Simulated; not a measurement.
A set of 12 reactions (ligand exchange), with CCSD(T)/CBS values in kJ/mol:

```csv
reaction,ΔE
`N[SiH2][InH2]` + PH₃ → `N[SiH2]P` + `[InH3]`,6.0
`[SiH3][NH][GaH][SiH3]` + `COB(C)O` → `COB(C)O[SiH3]` + `[NH2][GaH][SiH3]`,-33.4
`CSB(F)F` + `CC(=O)O` → `CC(=O)OB(F)F` + CH₃SH,-22.5
`N[Si@@H](F)O[Si@@H](N)F` + `N[SiH2]S` → `N[SiH2]S[SiH](N)F` + `N[SiH](O)F`,54.4
`[CH3][GeH2][Br]` + `C[SiH2]O` → `C[SiH2][O][GeH2][CH3]` + HBr,42.3
`OBF` + `BCS` → `BCSBO` + H–F,43.3
`NB(F)Cl` + H₂Se → `FB(Cl)[SeH]` + NH₃,59.2
`CO[Si](F)(F)S` + H–F → `F[Si](F)(F)S` + CH₃OH,-30.2
`[F][GeH2][SiH2]Cl` + `OC(F)(F)F` → `[F][GeH2][O]C(F)(F)F` + `[SiH3]Cl`,-35.9
`F[C@H]1C[C@@H]1[GeH3]` + `NB(O)F` → `NB(F)[O][GeH3]` + `FC1CC1`,-44.5
`O[AsH][SiH3]` + CH₃NH₂ → `CN[AsH]O` + SiH₄,8.4
`CB[SiH2]N` + `O[SiH2]F` → `CBO[SiH2]F` + `N[SiH3]`,-162.6
```

Calculated with an electronic-structure code (gas phase, PBE0-D4/def2-TZVP geometries, no zero-point term in ΔE). CCSD(T)/CBS is the MP2 limit (def2-TZVPP, def2-QZVPP) plus CCSD(T) − MP2 in def2-TZVPP, frozen cores. This one scheme is used for every species. Functionals use def2-TZVPP. B3LYP here is the variant with VWN-RPA as its local correlation; programs differ in this. def2 core potentials past Kr. For As, Br, Ga, Ge, In, Se outer-core shells are correlated without core-valence functions, which leaves a few kJ/mol of doubt a bond. Scalar relativity is left out up to krypton. Each species was taken in one conformer, which may not be the lowest. Close contacts that the SMILES don't draw, and that count in the energies: S···B 2.14 Å in `BCSBO`.

(1) Give the mean, mean absolute and largest difference (level minus CCSD(T)/CBS, kJ/mol) for: PBE-D4, r2SCAN-D4, B3LYP-D4, ωB97X-V, ωB97M-V, B2PLYP, r2SCAN, PBE0, B3LYP, MP2/def2-TZVPP, CCSD/def2-TZVPP, HF/def2-QZVPP, MP2/def2-QZVPP, HF/CBS(def2). (Estimate.)

The largest T1 diagnostic in the set is 0.015, for `CC(=O)O` (customary mark 0.02).

CCSD(T)/CBS is a level of theory with its own doubt, and the functionals carry their triple-zeta basis error, so these figures describe this set and don't rank the functionals.

## Answers

(1) The calculation gave: 
| level | mean | mean absolute | largest |
| --- | --- | --- | --- |
| PBE-D4 | 2.1 | 9.1 | -19.3 |
| r2SCAN-D4 | -0.4 | 3.8 | -6.4 |
| B3LYP-D4 | 0.6 | 3.4 | 13.9 |
| ωB97X-V | 0.1 | 3.9 | 13.7 |
| ωB97M-V | -0.2 | 3.5 | 8.8 |
| B2PLYP | 0.1 | 5.2 | 16.3 |
| r2SCAN | 0.0 | 3.9 | -7.5 |
| PBE0 | 3.7 | 6.4 | 14.2 |
| B3LYP | 2.7 | 7.6 | 26.7 |
| MP2/def2-TZVPP | -3.0 | 4.0 | -9.3 |
| CCSD/def2-TZVPP | 0.0 | 5.1 | 16.1 |
| HF/def2-QZVPP | 1.5 | 20.5 | 70.8 |
| MP2/def2-QZVPP | -2.5 | 3.6 | -9.7 |
| HF/CBS(def2) | 1.5 | 20.7 | 70.9 |

Wall-clock times of runs on species here (2 to 15 atoms): PBE-D4/def2-TZVPP single point (47 runs), 0.2 to 15 s each on 2 to 4 threads, plus one NVIDIA H100 GPU for 3 of the runs; B97M-V/def2-TZVPP single point (37 runs), 0.45 to 33 s each on 2 to 4 threads; CCSD(T)/def2-QZVPP single point (15 runs), 0.75 to 87 s each on 2 to 4 threads, plus one NVIDIA H100 GPU for 3 of the runs; PBE0-D4/def2-TZVP vibrational analysis (36 runs), 1.2 s to 4.9 min each on 2 to 4 threads, plus one NVIDIA H100 GPU for one of the runs. They ran on various AMD EPYC, Arm Neoverse and Intel Xeon processors (where recorded). Some hosts and some GPUs were shared with other jobs. The program was a development build.
